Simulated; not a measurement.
Reaction (formal exchange of groups at the Si–H bond): `FC1=N[SiH2]1` + `CC(N)F` → `N[SiH]1N=C1F` + `CCF`

Program: an electronic-structure code. Geometries: PBE0-D4/def2-TZVP. ΔE: electronic, gas phase. CBS: MP2 limit from def2 TZ/QZ plus the TZ coupled-cluster correction, frozen cores. Functionals use def2-TZVPP. B3LYP here is the variant with VWN-RPA as its local correlation; programs differ in this. HSE06 is defined as in plane-wave codes. One conformer a species, not always the lowest.

| level | ΔE (kJ/mol) | difference from CCSD(T)/CBS |
| --- | --- | --- |
| LDA (SPW92) | -86.5 | 17.5 |
| B3LYP-D4 | -101.5 | 2.5 |
| r2SCAN0-D4 | -103.1 | 0.9 |
| ωB97M-V | -101.7 | 2.3 |
| PBE | -91.2 | 12.8 |
| BLYP | -96.7 | 7.3 |
| r2SCAN | -99.3 | 4.7 |
| r2SCAN0 | -103.0 | 1.0 |
| HSE06 | -97.3 | 6.7 |
| LC-ωPBE | -102.4 | 1.6 |
| HF/def2-SVP | -89.3 | 14.7 |
| CCSD/def2-TZVPP | -102.7 | 1.3 |
| HF/def2-QZVPP | -112.8 | -8.8 |
| SCS-MP2/def2-QZVPP | -107.6 | -3.6 |
| HF/CBS(def2) | -113.0 | -9.0 |
| CCSD/CBS(def2) | -106.8 | -2.8 |
| CCSD(T)/CBS | -104.0 | 0 |

Largest T1 diagnostic among the species: 0.016.

At CCSD(T), def2-SVP lies +32.1 kJ/mol from the extrapolated value and def2-TZVPP +4.1 kJ/mol. Leaving LDA and LC-ωPBE aside and taking each functional with its dispersion term where it has one, the values, not all of them listed here, spread over 17.4 kJ/mol, from BHLYP-D4 to revPBE-D4. LDA lies +4.8 kJ/mol from PBE without D4. From BLYP to BHLYP (50 % exact exchange), in def2-TZVPP and without D4, ΔE moves by −10.1 kJ/mol.

CCSD(T)/CBS has its own doubt, a few kJ/mol and more with outer-core shells, so smaller differences from it don't rank the levels.

Wall times of runs on species here (6 to 10 atoms): revPBE-D4/def2-TZVPP single point (4 runs), 1.2 to 2.1 s each; BHLYP-D4/def2-TZVPP single point (4 runs), 1.6 to 2.9 s each; wB97M-V/def2-TZVPP single point (4 runs), 6 to 11 s each; PBE0-D4/def2-TZVP vibrational analysis (4 runs), 30 s to 1.9 min each. They ran on 2 threads of various AMD EPYC, Arm Neoverse and Intel Xeon processors (where recorded). Some hosts were shared, and the program was a development build.
